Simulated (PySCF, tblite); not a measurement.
Isomers of C4H11N2Si (doublet state). Method: GFN2-xTB as coded in tblite; computed harmonic values from a numerical Hessian at the method's own geometry, unscaled. This tight-binding method is rough: wavenumbers can miss measured ones by several per cent, in bad cases by 10 to 20. Modes of hydrogen on silicon can be 10 to 20 % off. One conformer each. Open shells enter through the occupations alone, without spin polarisation, and single modes of such species can be off by tens of per cent.

Electronic energies: B3LYP/pcH-1 single points on the GFN2-xTB geometries (PySCF, gas phase).

```csv
SMILES,"electronic energy, lowest = 0 (kJ/mol)"
[CH2][C@H](C=C)N[SiH2]N,127.7
C=C[C@H](C)N[SiH2][NH],175.6
C=C[C@H](C)N[SiH]N,72.7
[H]/[C]=C\[C@@H](C)N[SiH2]N,160.5
C=C[C](C)N[SiH2]N,0.0
C=C[C@H](C)[N][SiH2]N,136.3
```

Q: How do GFN2-xTB zero-point energies change the relative energies?

A: 
```
                     SMILES  ZPE (kJ/mol)  of it from modes above 1550 cm⁻¹  electronic (kJ/mol)  with ZPE, lowest = 0 (kJ/mol)  lowest mode (cm⁻¹)  rings
          C=C[C](C)N[SiH2]N         373.1                             198.1                  0.0                            0.0                  59      0
         C=C[C@H](C)N[SiH]N         383.8                             212.2                 72.7                           83.4                  42      0
    [CH2][C@H](C=C)N[SiH2]N         366.6                             208.8                127.7                          121.2                  37      0
      C=C[C@H](C)[N][SiH2]N         370.7                             205.1                136.3                          133.8                  22      0
[H]/[C]=C\[C@@H](C)N[SiH2]N         371.8                             208.0                160.5                          159.2                  48      0
     C=C[C@H](C)N[SiH2][NH]         372.1                             204.4                175.6                          174.6                  39      0
```

The zero-point energies span 17.2 kJ/mol, from `[CH2][C@H](C=C)N[SiH2]N` to `C=C[C@H](C)N[SiH]N`. The order is unchanged.

Q: And how do the electronic energies of GFN2-xTB itself compare?

A: `C=C[C](C)N[SiH2]N` 0.0; `C=C[C@H](C)N[SiH]N` 98.3; `[CH2][C@H](C=C)N[SiH2]N` 158.2; `C=C[C@H](C)[N][SiH2]N` 115.4; `[H]/[C]=C\[C@@H](C)N[SiH2]N` 164.0; `C=C[C@H](C)N[SiH2][NH]` 136.8 kJ/mol, lowest = 0. Against the energies above, taken from the same isomer `C=C[C](C)N[SiH2]N`, the largest difference is 38.8 kJ/mol.

Q: What do entropy and thermal enthalpy add at 298.15 K and 1 bar (rigid rotor, harmonic oscillator, one conformer each)?

A: 
| SMILES | point group | symmetry number | S (J/(mol K)) | H − H(0) (kJ/mol) | ZPE + H − H(0) − TS (kJ/mol) |
| --- | --- | --- | --- | --- | --- |
| C=C[C](C)N[SiH2]N | C1 | 1 | 415.0 | 29.76 | 279.1 |
| C=C[C@H](C)N[SiH]N | C1 | 1 | 421.0 | 29.48 | 287.7 |
| [CH2][C@H](C=C)N[SiH2]N | C1 | 1 | 428.0 | 30.86 | 269.9 |
| [H]/[C]=C\[C@@H](C)N[SiH2]N | C1 | 1 | 422.9 | 30.08 | 275.8 |
| C=C[C@H](C)N[SiH2][NH] | C1 | 1 | 411.8 | 28.87 | 278.2 |

S holds R ln(2S + 1) for the spin.

Not tabulated: `C=C[C@H](C)[N][SiH2]N` (lowest mode only 22 cm⁻¹).

Wall-clock times with 18 atoms in the input: PySCF (6 runs), 78 s to 3.5 min each. They ran on one thread of various AMD EPYC and Arm Neoverse processors. The times give a sense of scale. The hosts were shared with other jobs.
